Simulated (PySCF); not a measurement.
Isomers of C4H6F2O2Si.

All values: CAM-B3LYP/def2-SVPD (PySCF) at GFN2-xTB geometries, gas phase, one conformer each. Core orbitals are frozen in the response; Δα² is half the sum of the squared differences of the principal polarisabilities.

(1) Rank by polarisability anisotropy Δα, highest first.
A. `[CH3:1][O:2][SiH2:3][C:4]([CH:5]=[O:6])=[C:7]([F:8])[F:9]` with C1–O2–Si3–C4 74°, O2–Si3–C4–C5 -58°, Si3–C4–C5–O6 -2°
B. `[O:1]=[C:2]([OH:3])[Si@H:4]([F:5])[CH2:6]/[CH:7]=[CH:8]\[F:9]` with O1–C2–O3–H -1°, O1–C2–Si4–F5 98°, C2–Si4–C6–C7 167°, Si4–C6–C7–C8 94°
C. `[OH:1][SiH2:2][O:3][C:4]1=[C:5]([CH2:6][F:7])[C@H:8]1[F:9]` with H–O1–Si2–O3 34°, O1–Si2–O3–C4 177°, Si2–O3–C4–C5 -8°, C4–C5–C6–F7 -7°

Answers

(1) A (5.37 Å³), B (5.12 Å³), C (3.85 Å³).

All values together:

```json
{"SMILES": "CO[SiH2]C(C=O)=C(F)F", "μ (D)": "0.72", "HOMO (eV)": "-9.52", "LUMO (eV)": "-0.91", "α (Å³)": "12.10", "Δα (Å³)": "5.37"}
{"SMILES": "CC([SiH2]OC=O)=C(F)F", "μ (D)": "1.77", "HOMO (eV)": "-9.03", "LUMO (eV)": "0.57", "α (Å³)": "11.71", "Δα (Å³)": "4.06"}
{"SMILES": "O=C(O)[Si@H](F)C/C=C\\F", "μ (D)": "0.61", "HOMO (eV)": "-8.79", "LUMO (eV)": "-0.23", "α (Å³)": "11.95", "Δα (Å³)": "5.12"}
{"SMILES": "O[SiH2]OC1=C(CF)[C@H]1F", "μ (D)": "0.75", "HOMO (eV)": "-8.88", "LUMO (eV)": "0.73", "α (Å³)": "11.62", "Δα (Å³)": "3.85"}
```

Conformers: `[CH3:1][O:2][SiH2:3][C:4]([CH:5]=[O:6])=[C:7]([F:8])[F:9]` with C1–O2–Si3–C4 74°, O2–Si3–C4–C5 -58°, Si3–C4–C5–O6 -2°; `[CH3:1][C:2]([SiH2:3][O:4][CH:5]=[O:6])=[C:7]([F:8])[F:9]` with C1–C2–Si3–O4 17°, C2–Si3–O4–C5 -74°, Si3–O4–C5–O6 1°; `[O:1]=[C:2]([OH:3])[Si@H:4]([F:5])[CH2:6]/[CH:7]=[CH:8]\[F:9]` with O1–C2–O3–H -1°, O1–C2–Si4–F5 98°, C2–Si4–C6–C7 167°, Si4–C6–C7–C8 94°; `[OH:1][SiH2:2][O:3][C:4]1=[C:5]([CH2:6][F:7])[C@H:8]1[F:9]` with H–O1–Si2–O3 34°, O1–Si2–O3–C4 177°, Si2–O3–C4–C5 -8°, C4–C5–C6–F7 -7°.

Time and hardware: 4 timed runs behind this (TDDFT CAM-B3LYP/def2-SVPD; inputs of 15 atoms) needed 86 s to 2.2 min of wall time each, on one thread of various Arm Neoverse processors (where recorded). Some hosts were shared with other jobs.
